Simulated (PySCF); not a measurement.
# Substituent chemical shifts

Parent skeleton `[CH:1]#[C:2][C:3](=[O:4])[OH:5]`; one hydrogen on atom 1 is replaced by X. Hydrogens on one atom are averaged.

Computed data (PySCF 2.14): structure optimised with GFN2-xTB, shielding tensors at PBE0/pcSseg-1 (GIAO). Single conformer, in vacuum, non-relativistic.

Scale: ¹³C (186.93 ppm) vs TMS; ¹⁷O (336.08 ppm) vs H2O (reference shieldings calculated alike).

Parent (X = H): C1 84.6, C2 77.9, C3 157.2, O4 460.8, O5 217.6 ppm. Effects are Δδ = δ(X) − δ(H), positive for deshielding.

Question: Order these by the shift of C1, most shielded first.
A. X = CF=CF2
B. X = CN
C. X = allyl

Answer: B (-15.8 ppm), A (-5.2 ppm), C (+11.1 ppm).

Question: Order these by the shift of C2, most shielded first.
A. X = CF3
B. X = CF=CF2
C. X = allyl
D. X = CN

Answer: D (-4.8 ppm), C (+1.9 ppm), A (+4.8 ppm), B (+28.2 ppm).

Unscaled 17O shifts of doubly bonded oxygen tend to come out too high, by tens of ppm or more. Experimental scales use liquid or dissolved standards, which lie at an offset from isolated H2O (liquid H2O: subtract about 36 ppm).

Cost: 5 timed runs behind this (PBE0/pcSseg-1 NMR shielding; inputs of 7 to 14 atoms) needed 5.9 to 19 s of wall time each (median 14 s), on one thread of various AMD EPYC, Arm Neoverse and Intel Xeon processors (where recorded). Some hosts were shared with other jobs, which can slow a run.
